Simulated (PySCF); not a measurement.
Isomers of C6H9NO2Si, mass 155.040 u with the commonest isotopes. Computed with PBE0/pcSseg-1 in PySCF (dipole) on a GFN2-xTB geometry, gas phase. One conformer each, none proved a minimum here; rigid rotors.

Question: Order these by rotational constant A, largest first.
A. `[CH2:1]=[N:2][C:3]1=[CH:4][CH2:5][O:6][SiH2:7][C:8](=[O:9])[CH2:10]1` with C1–N2–C3–C4 -53°, C3–C4–C5–O6 55°, C4–C5–O6–Si7 0°, C5–O6–Si7–C8 -53°, O6–Si7–C8–O9 -162°
B. `[H]/[N:10]=[CH:9]/[C:7]([O:6][Si@H:3]([C:2]#[CH:1])[O:4][CH3:5])=[CH2:8]` with C2–Si3–O4–C5 58°, C2–Si3–O6–C7 -62°, Si3–O6–C7–C8 -176°, O6–C7–C9–N10 -178°
C. `[H]/[N:4]=[C:3](\[C:2]#[CH:1])[C:5](=[CH2:6])[O:7][SiH2:8][O:9][CH3:10]` with C2–C3–C5–C6 -1°, C3–C5–O7–Si8 0°, C5–O7–Si8–O9 180°, O7–Si8–O9–C10 180°
D. `[CH3:1][CH2:2][Si@@H:3]1[C:4](=[O:5])[CH:6]=[C:7]1[NH:8][CH:9]=[O:10]` with C1–C2–Si3–C4 39°, C6–C7–N8–C9 179°, C7–N8–C9–O10 0°
E. `[CH3:1][CH2:2][O:3]/[CH:4]=[CH:5]/[Si@@H:6]([C:7]#[N:8])[CH:9]=[O:10]` with C1–C2–O3–C4 178°, C2–O3–C4–C5 0°, C4–C5–Si6–C7 -128°, C5–Si6–C9–O10 24°

Answer: C (3479 MHz), B (1828 MHz), E (1748 MHz), A (1621 MHz), D (1533 MHz).

Question: Order these by out-of-plane moment Σ m c² = (Ia + Ib − Ic)/2, smallest first.
A. `[H]/[N:4]=[C:3](\[C:2]#[CH:1])[C:5](=[CH2:6])[O:7][SiH2:8][O:9][CH3:10]` with C2–C3–C5–C6 -1°, C3–C5–O7–Si8 0°, C5–O7–Si8–O9 180°, O7–Si8–O9–C10 180°
B. `[CH3:1][CH2:2][O:3]/[CH:4]=[CH:5]/[Si@@H:6]([C:7]#[N:8])[CH:9]=[O:10]` with C1–C2–O3–C4 178°, C2–O3–C4–C5 0°, C4–C5–Si6–C7 -128°, C5–Si6–C9–O10 24°
C. `[CH3:1][CH2:2][Si@@H:3]1[C:4](=[O:5])[CH:6]=[C:7]1[NH:8][CH:9]=[O:10]` with C1–C2–Si3–C4 39°, C6–C7–N8–C9 179°, C7–N8–C9–O10 0°
D. `[CH2:1]=[N:2][C:3]1=[CH:4][CH2:5][O:6][SiH2:7][C:8](=[O:9])[CH2:10]1` with C1–N2–C3–C4 -53°, C3–C4–C5–O6 55°, C4–C5–O6–Si7 0°, C5–O6–Si7–C8 -53°, O6–Si7–C8–O9 -162°

Answer: A (4.67 u·Å²), B (35.10 u·Å²), D (46.71 u·Å²), C (78.17 u·Å²).

Question: Order these by rotational constant B, largest first.
A. `[H]/[N:4]=[C:3](\[C:2]#[CH:1])[C:5](=[CH2:6])[O:7][SiH2:8][O:9][CH3:10]` with C2–C3–C5–C6 -1°, C3–C5–O7–Si8 0°, C5–O7–Si8–O9 180°, O7–Si8–O9–C10 180°
B. `[CH3:1][CH2:2][O:3]/[CH:4]=[CH:5]/[Si@@H:6]([C:7]#[N:8])[CH:9]=[O:10]` with C1–C2–O3–C4 178°, C2–O3–C4–C5 0°, C4–C5–Si6–C7 -128°, C5–Si6–C9–O10 24°
C. `[CH2:1]=[N:2][C:3]1=[CH:4][CH2:5][O:6][SiH2:7][C:8](=[O:9])[CH2:10]1` with C1–N2–C3–C4 -53°, C3–C4–C5–O6 55°, C4–C5–O6–Si7 0°, C5–O6–Si7–C8 -53°, O6–Si7–C8–O9 -162°
D. `[H]/[N:10]=[CH:9]/[C:7]([O:6][Si@H:3]([C:2]#[CH:1])[O:4][CH3:5])=[CH2:8]` with C2–Si3–O4–C5 58°, C2–Si3–O6–C7 -62°, Si3–O6–C7–C8 -176°, O6–C7–C9–N10 -178°
E. `[CH3:1][CH2:2][Si@@H:3]1[C:4](=[O:5])[CH:6]=[C:7]1[NH:8][CH:9]=[O:10]` with C1–C2–Si3–C4 39°, C6–C7–N8–C9 179°, C7–N8–C9–O10 0°

Answer: C (1021 MHz), E (983.6 MHz), D (710.0 MHz), A (569.9 MHz), B (512.9 MHz).

```json
{"SMILES": "C=NC1=CCO[SiH2]C(=O)C1", "point group": "C1", "Ia (u·Å²)": "311.86", "Ib (u·Å²)": "495.15", "Ic (u·Å²)": "713.59", "κ": "-0.32", "μa (D)": "2.89", "μb (D)": "3.23", "μc (D)": "0.64"}
{"SMILES": "CCO/C=C/[Si@@H](C#N)C=O", "point group": "C1", "Ia (u·Å²)": "289.09", "Ib (u·Å²)": "985.27", "Ic (u·Å²)": "1204.15", "κ": "-0.86", "μa (D)": "2.97", "μb (D)": "0.11", "μc (D)": "2.02"}
{"SMILES": "[H]/N=C/C(=C)O[Si@H](C#C)OC", "point group": "C1", "Ia (u·Å²)": "276.47", "Ib (u·Å²)": "711.75", "Ic (u·Å²)": "917.96", "κ": "-0.75", "μa (D)": "2.20", "μb (D)": "2.55", "μc (D)": "0.98"}
{"SMILES": "CC[Si@@H]1C(=O)C=C1NC=O", "point group": "C1", "Ia (u·Å²)": "329.68", "Ib (u·Å²)": "513.79", "Ic (u·Å²)": "687.12", "κ": "-0.38", "μa (D)": "4.55", "μb (D)": "1.67", "μc (D)": "2.45"}
{"SMILES": "[H]/N=C(\\C#C)C(=C)O[SiH2]OC", "point group": "–", "Ia (u·Å²)": "145.28", "Ib (u·Å²)": "886.83", "Ic (u·Å²)": "1022.78", "κ": "-0.95", "μa (D)": "3.18", "μb (D)": "1.71", "μc (D)": "0.01"}
```

Run times: 5 timed runs behind this (PBE0/pcSseg-1 NMR shielding; inputs of 19 atoms) took 45 s to 2 min of wall time each (median 58 s), on one thread of various Arm Neoverse and Intel Xeon processors. The hosts were shared with other jobs, which can slow a run.
